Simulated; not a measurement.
Reactions of `C=C[Si](O)(O)O[SiH3]`.

Isolated molecules relaxed with PBE0-D4/def2-TZVP; ΔE leaves out vibrations. CCSD(T)/CBS is the MP2 limit (def2-TZVPP, def2-QZVPP) plus CCSD(T) − MP2 in def2-TZVPP, frozen cores. This one scheme is used for every species. Functionals use def2-TZVPP. Elements past krypton have def2 core potentials. For Te outer-core shells are correlated without core-valence functions, which leaves a few kJ/mol of doubt a bond. One conformer a species, not always the lowest.

| reaction | HF/CBS(def2) (eV) | B2PLYP (eV) | ωB97M-V (eV) | CCSD(T)/CBS(def2) (eV) |
| --- | --- | --- | --- | --- |
| `C=C[Si](O)(O)O[SiH3]` + H–F → `C=C[Si](O)(O)F` + silanol | -0.35 | -0.33 | -0.30 | -0.24 |
| `C=C[Si](O)(O)O[SiH3]` + H₂ → `C=C[SiH](O)O` + silanol | 1.18 | 1.17 | 1.22 | 1.23 |
| `C=C[Si](O)(O)O[SiH3]` + `OBF` → `FBO[SiH3]` + `C=C[Si](O)(O)O` | 0.19 | 0.18 | 0.19 | 0.19 |
| `C=C[Si](O)(O)O[SiH3]` + `C[SiH2][TeH]` → `C[SiH2][Te][SiH3]` + `C=C[Si](O)(O)O` | 0.69 | 0.46 | 0.42 | 0.38 |
| `C=C[Si](O)(O)O[SiH3]` + `FBN[SiH3]` → `FBN([SiH3])[SiH3]` + `C=C[Si](O)(O)O` | 0.80 | 0.64 | 0.59 | 0.58 |
| `C=C[Si](O)(O)O[SiH3]` + H₂O → `C=C[Si](O)(O)O` + silanol | 0.21 | 0.16 | 0.18 | 0.22 |
| `C=C[Si](O)(O)O[SiH3]` + SiH₄ → `C=C[Si](O)(O)[SiH3]` + silanol | 1.85 | 1.55 | 1.57 | 1.53 |
| `C=C[Si](O)(O)O[SiH3]` + H–F → `O[Si](O)(F)O[SiH3]` + ethylene | -1.93 | -1.66 | -1.59 | -1.57 |

Largest T1 diagnostic: 0.013, for `OBF`.

Wall-clock times of runs on species here (2 to 15 atoms): PBE0-D4/def2-TZVPP single point (18 runs), 0.05 to 5 s each on 2 to 4 threads, plus one NVIDIA H100 GPU for 2 of the runs; PBE0-D4/def2-TZVP vibrational analysis (16 runs), 0.15 s to 3.7 min each on 2 to 4 threads. They ran on various AMD EPYC, Arm Neoverse and Intel Xeon processors (where recorded). Some hosts and some GPUs were shared with other jobs. The program was a development build.
